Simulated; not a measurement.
The numbers below are computed, except where a source is named.
The hassium ion Hs12+, 96 electrons, occupied as [Rn] 5f10 (the NIST ground configuration). Level of theory: Dirac Kohn-Sham, BLYP, spin-unpolarised, spherical densities, point nucleus; open shells fill j = l - 1/2 first (a radial shooting solver on a logarithmic mesh with Libxc functionals).

Unscreened Slater integrals over Kohn-Sham orbitals (cm^-1). Large and small components are both included.

| integral | value |
|---|---|
| F0(6p3/2,6p3/2) | 167010 |
| F2(6p3/2,6p3/2) | 92367 |
| F0(6p3/2,5f7/2) | 193900 |
| F2(6p3/2,5f7/2) | 79981 |
| G2(6p3/2,5f7/2) | 35312 |
| G4(6p3/2,5f7/2) | 29343 |
| F0(6p3/2,5f5/2) | 194700 |
| F2(6p3/2,5f5/2) | 79003 |
| G2(6p3/2,5f5/2) | 33536 |
| G4(6p3/2,5f5/2) | 28120 |
| F0(6p3/2,6p1/2) | 177980 |
| G2(6p3/2,6p1/2) | 86236 |
| F0(5f7/2,5f7/2) | 264160 |
| F2(5f7/2,5f7/2) | 136010 |
| F4(5f7/2,5f7/2) | 91241 |
| F6(5f7/2,5f7/2) | 68033 |
| F0(5f7/2,5f5/2) | 266610 |
| F2(5f7/2,5f5/2) | 137140 |
| F4(5f7/2,5f5/2) | 91979 |
| G2(5f7/2,5f5/2) | 136750 |
| G4(5f7/2,5f5/2) | 91762 |
| G6(5f7/2,5f5/2) | 68426 |
| F0(5f7/2,6p1/2) | 216510 |
| G4(5f7/2,6p1/2) | 46594 |
| F0(5f5/2,5f5/2) | 269150 |
| F2(5f5/2,5f5/2) | 138400 |
| F4(5f5/2,5f5/2) | 92843 |
| F0(5f5/2,6p1/2) | 217630 |
| G2(5f5/2,6p1/2) | 57802 |
| F0(6p1/2,6p1/2) | 193230 |

Timing: the calculation behind this needed 0.3 s of wall time on one thread (processor not recorded).
